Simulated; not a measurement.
Reactions of C₂H₉NSi, SMILES `CCN[SiH3]`.

Computed with an electronic-structure code on PBE0-D4/def2-TZVP structures; ΔE is electronic, products minus reactants. CCSD(T)/CBS is the MP2 limit (def2-TZVPP, def2-QZVPP) plus CCSD(T) − MP2 in def2-TZVPP, frozen cores. This one scheme is used for every species. For Ge outer-core shells are correlated without core-valence functions, which leaves a few kJ/mol of doubt a bond. Scalar relativity is left out up to krypton. Each species was taken in one conformer, which may not be the lowest.

(1) Order these by ΔE at CCSD(T)/CBS, lowest first. (Estimate.)
A. `CCN[SiH3]` + `CCB(O)S` → `CCB(S)O[SiH3]` + `CCN`
B. `CCN[SiH3]` + `[OH][GeH3]` → `CC[O][GeH3]` + `N[SiH3]`
C. `CCN[SiH3]` + `[NH2][Al]([OH])[SH]` → `C[NH][Al]([OH])[SH]` + `CN[SiH3]`

Largest T1 diagnostic: 0.012, for `CCB(S)O[SiH3]`.

Results:

(1) A (-0.43 eV), B (+0.09 eV), C (+0.55 eV).

Wall times of runs on species here: PBE0-D4/def2-TZVP vibrational analysis (9 runs), 11 s to 10 min each. They ran on 2 to 4 threads of various AMD EPYC, Arm Neoverse and Intel Xeon processors (where recorded). Some shared hosts; development build.
